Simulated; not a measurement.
The numbers below are computed, except where a source is named.
Species: Tl31+. Configuration: [Kr] 4d10 4f3.5 5p0.5 (fractional occupations, a model configuration).

Level of theory: scalar-relativistic Kohn-Sham, LDA (Slater exchange, Perdew-Wang correlation), spin-polarised, spherical densities, point nucleus; open shells are filled with parallel spins first (spin-orbit coupling, left out, can overturn this in heavy ions) (a radial shooting solver on a logarithmic mesh with Libxc functionals).

Energy parts (Ry):
total: -39487.2023
kinetic: 44604.6208
electron-nucleus: -94278.4067
Hartree: 10829.6100
exchange-correlation: -643.0265

Orbitals (lengths in bohr, moments of r in powers of bohr):
| orbital | occ. | eigenvalue (Ry) | <r^2> |
|---|---|---|---|
| 1s up | 1 | -6371.793 | 0.0003690 |
| 1s down | 1 | -6371.780 | 0.0003690 |
| 2s up | 1 | -1202.616 | 0.005610 |
| 2s down | 1 | -1202.589 | 0.005609 |
| 2p up | 3 | -1046.105 | 0.004760 |
| 2p down | 3 | -1046.078 | 0.004759 |
| 3s up | 1 | -349.9611 | 0.03590 |
| 3s down | 1 | -349.6117 | 0.03586 |
| 3p up | 3 | -304.8701 | 0.03700 |
| 3p down | 3 | -304.5151 | 0.03695 |
| 3d up | 5 | -258.3387 | 0.03058 |
| 3d down | 5 | -258.0592 | 0.03052 |
| 4s up | 1 | -135.7900 | 0.1576 |
| 4s down | 1 | -135.2904 | 0.1578 |
| 4p up | 3 | -120.0802 | 0.1742 |
| 4p down | 3 | -119.6025 | 0.1745 |
| 4d up | 5 | -102.2087 | 0.1818 |
| 4d down | 5 | -101.7337 | 0.1821 |
| 4f up | 3.5 | -83.48094 | 0.1657 |
| 4f down | 0 | -82.94761 | 0.1663 |
| 5p up | 0.5 | -63.64229 | 0.5886 |
| 5p down | 0 | -63.27209 | 0.5901 |

The highest occupied level is 5p up at -865.90 eV. The configuration is held as typed, so some empty levels lie below it. Spin moment in Bohr magnetons: 4. The density falls to 0.001 e/bohr^3 at r = 1.36 bohr.

Time and hardware: the calculation behind this took 0.32 s on one thread of Arm Neoverse N1. The host was shared with other jobs, which can slow a run.
